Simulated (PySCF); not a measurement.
Species: C₄H₈ClPSi.
Atom-mapped SMILES: `[PH2:1][SiH2:2][C@H:3]1[CH:4]=[C:5]([Cl:6])[CH2:7]1` (hydrogens: H8, H9 on P1; H10, H11 on Si2; H12 on C3; H13 on C4; H14, H15 on C7)

Structure used (GFN2-xTB), in Å, numbered top down from 1:
```
atom  x, y, z in Å
P1     2.605    0.718    1.399
Si2    1.366   -0.452   -0.054
C3    -0.415   -0.420    0.620
C4    -1.131    0.899    0.485
C5    -2.044    0.398   -0.344
Cl6   -3.379    1.045   -1.193
C7    -1.503   -0.999   -0.324
H8     2.226    1.961    0.922
H9     3.750    0.702    0.624
H10    1.371    0.073   -1.424
H11    1.855   -1.835   -0.066
H12   -0.459   -0.832    1.630
H13   -0.943    1.867    0.907
H14   -1.144   -1.376   -1.280
H15   -2.158   -1.739    0.131
```

Method used: TDDFT PBE0/def2-SVPD, vertical, gas phase, core orbitals frozen in the response (PySCF).

Frontier orbitals with the atoms that hold most of them (Löwdin shares over 4%, at most four atoms; ? is withheld):

| orbital | ε (eV) | atoms |
| --- | --- | --- |
| LUMO+2 | 0.47 | P1 27%, Si2 21%, H8 17%, H11 6% |
| LUMO+1 | 0.17 | Si2 26%, P1 26%, H10 9%, H11 8% |
| LUMO | ? | ? |
| HOMO | -7.08 | ? |
| HOMO-1 | -7.58 | P1 65%, Si2 14%, H8 7%, H9 7% |
| HOMO-2 | -8.77 | Cl6 40%, C7 12%, P1 11%, C3 10% |
| HOMO-3 | -9.07 | Cl6 34%, P1 13%, Si2 10%, C3 9% |

Task: Give the leading atoms of the LUMO.

Result: C5 (bonded to 2 C and Cl) 27%; C4 (bonded to 2 C and H) 26%; Cl6 (bonded to C) 10%; Si2 (bonded to C, P and 2 H) 8%. By element: carbon 53% or more, chlorine 10%, silicon 8%.

Task: Which atoms hold the HOMO, and with what shares?

Result: C4 (bonded to 2 C and H) 26%; C5 (bonded to 2 C and Cl) 25%; Cl6 (bonded to C) 22%; C3 (bonded to 2 C, Si and H) 10%. By element: carbon 61% or more, chlorine 22%.

Task: What is the LUMO energy, and the HOMO–LUMO gap?

Result: ε(LUMO) = -0.21 eV; the gap is 6.87 eV (0.2525 hartree).

Task: How does S1 compare with the orbital gap of 6.87 eV?

Result: S1 is at 6.19 eV (f = 0.201), 0.68 eV below the gap, made of HOMO→LUMO (87%). Without the coupling terms of the response equations the lowest excitation would equal the gap.

Task: One configuration dominates each of S1, S2 and S3. Which, and how do the shares of the two leading atoms of either orbital change from the occupied to the empty one?

Result: 
- S1 (6.19 eV, f 0.201), HOMO→LUMO (87%): C4 26% → 26%, C5 25% → 27%
- S2 (6.28 eV, f 0.058), HOMO→LUMO+1 (90%): C4 26% → at most 9%, C5 25% → at most 9%, Si2 at most 11% → 26%, P1 at most 11% → 26%
- S3 (6.42 eV, f 0.011), HOMO-1→LUMO (90%): P1 65% → at most 8%, Si2 14% → 8%, C5 at most 7% → 27%, C4 at most 7% → 26%

Löwdin shares depend on the basis, the more so with diffuse functions.

One conformer stands for the species.

The TDDFT PBE0/def2-SVPD run behind this (15 atoms in its input) took 48 s of wall time on one thread of Arm Neoverse V1, with a peak memory of 0.87 GiB. The host was shared with other jobs, which can slow a run.
